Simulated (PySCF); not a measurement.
## Vertical excitation energies

Species: C₅H₇FOSi.
Structure used (GFN2-xTB), in Å, numbered top down from 1:
```
atom  x, y, z in Å
C1     2.7341   -0.4447    0.5243
C2     1.5589   -0.6657    0.4648
C3     0.1364   -0.8948    0.3570
C4    -0.4201   -0.2977   -0.9509
C5    -0.7810    1.1603   -0.6612
O6    -1.3577    1.2428    0.6280
Si7   -0.8570    0.0971    1.6614
F8    -2.1452   -0.7111    2.1924
H9     3.7671   -0.2733    0.5835
H10   -0.0388   -1.9728    0.3899
H11    0.2964   -0.3645   -1.7698
H12   -1.3280   -0.8363   -1.2280
H13    0.1153    1.7889   -0.6790
H14   -1.5071    1.5552   -1.3752
H15   -0.1778    0.6245    2.8191
```

Theory: TDDFT B3LYP/def2-SVPD, vertical, gas phase, core orbitals frozen in the response in PySCF.

**Question.** What does the calculation give for the low-lying excited states?

**Answer.** 

```
state  λ (nm)  E (eV)       f   main configurations (H = HOMO, L = LUMO)
   S1   196.2    6.32  0.0038                     H→L (70%), H→L+3 (19%)
   S2   186.5    6.65  0.0081      H→L+1 (32%), H-1→L (31%), H→L+4 (13%)
   S3   181.8    6.82  0.0051               H-1→L+1 (44%), H-1→L+4 (29%)
   S4   178.4    6.95   0.011      H→L+2 (45%), H→L+3 (23%), H→L+1 (14%)
   S5   175.8    7.05   0.019        H→L+3 (44%), H→L+2 (31%), H→L (10%)
   S6   171.0    7.25   0.037      H→L+1 (28%), H-1→L (23%), H→L+4 (18%)
   S7   169.5    7.31   0.013  H→L+4 (23%), H-1→L+2 (23%), H-1→L+3 (21%)
   S8   166.3    7.45  0.0037  H-1→L+2 (53%), H-1→L+3 (24%), H-1→L (13%)
```

Triplets, Tamm–Dancoff:

| state | E (eV) | λ (nm) | main configurations (H = HOMO, L = LUMO) |
| --- | --- | --- | --- |
| T1 | 5.46 | 227.1 | H→L+4 (20%), H→L+1 (19%), H-1→L (17%) |
| T2 | 5.84 | 212.3 | H→L (41%), H→L+3 (20%), H-1→L+4 (11%) |
| T3 | 5.91 | 209.8 | H-1→L (26%), H→L+4 (19%), H→L+1 (18%) |

The lowest singlet comes at 196 nm (610 kJ/mol) in the vacuum ultraviolet; it is very weak; its leading configuration is HOMO→LUMO (70%). The strongest level in the table is S6 at 7.25 eV (171 nm, f = 0.037). Löwdin shares by element: HOMO carbon 78% or more, silicon 6% (atoms not listed hold the other 15%); LUMO carbon 34% or more, silicon 11% (atoms not listed hold the other 54%). The listed states span 1.14 eV, and the widest gap between neighbours is 0.33 eV (S1 to S2). The oscillator strengths of these states sum to 0.102; summed over the whole spectrum of an exact calculation they would give the number of electrons, 68 (Thomas–Reiche–Kuhn). Orbital energies (eV): HOMO-3 -9.29, HOMO-2 -8.41, HOMO-1 -7.82, HOMO -7.44, LUMO 0.14, LUMO+1 0.37, LUMO+2 0.51. Only the lowest 8 singlets were computed, as vertical energies without vibronic structure.

One conformer stands for the species.

Time and hardware: the TDDFT B3LYP/def2-SVPD run behind this (15 atoms in its input) needed 78 s of wall time on one thread of Arm Neoverse N1, with a peak memory of 0.85 GiB. The host was shared with other jobs, which can slow a run.
